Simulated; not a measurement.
Cn26+, configuration [Hg] 5f(5/2: 5, 7/2: 1) (not the ground configuration). All-electron calculation, Dirac Kohn-Sham, PBE, spin-unpolarised, spherical densities, finite nucleus; Fermi nuclear charge, rms radius 6.07 fm (estimated from 0.836 A^(1/3) + 0.57 fm). Program: a radial shooting solver on a logarithmic mesh with Libxc functionals.

Normalised radial functions P(r) = r R(r) (large component), r in bohr:

```
   r/bohr * 5d3/2, o 5f5/2 (the largest magnitude, 1.61, reaches the edge; | marks zero, & curves that meet)
 0.001021                             &
  0.00134                             &
 0.001759                             &
 0.002309                             &
  0.00303                             &
 0.004009                             &
 0.005263                             &
 0.006908                             &
 0.009067                             o*
   0.0119                             o*
  0.01562                             o *
  0.02067                             o  *
  0.02713                             o    *
  0.03561                             |o      *
  0.04674                             | o       *
  0.06135                             |   o       *
  0.08118                             |      o  *
   0.1066                             |  *       o
   0.1399                     *       |             o
   0.1836             *               |             o
    0.241                *            |       o
   0.3188                         o   |  *
   0.4185           o                 |                    *
   0.5493    o                        |                          *
    0.721        o                    |                  *
   0.9464                 o           |       *
    1.252                         o   | *
    1.644                            o*
    2.157                             &
```

5d3/2: eigenvalue -909.53 eV, 2 radial nodes at r = 0.116, 0.305 bohr, <r> = 0.550 bohr, 90 % of the charge inside 0.783 bohr. 5f5/2: eigenvalue -680.05 eV, 1 radial node at r = 0.294 bohr, <r> = 0.609 bohr, 90 % of the charge inside 0.886 bohr.

Cost: the calculation behind this took 0.14 s of wall time on one thread (processor not recorded).
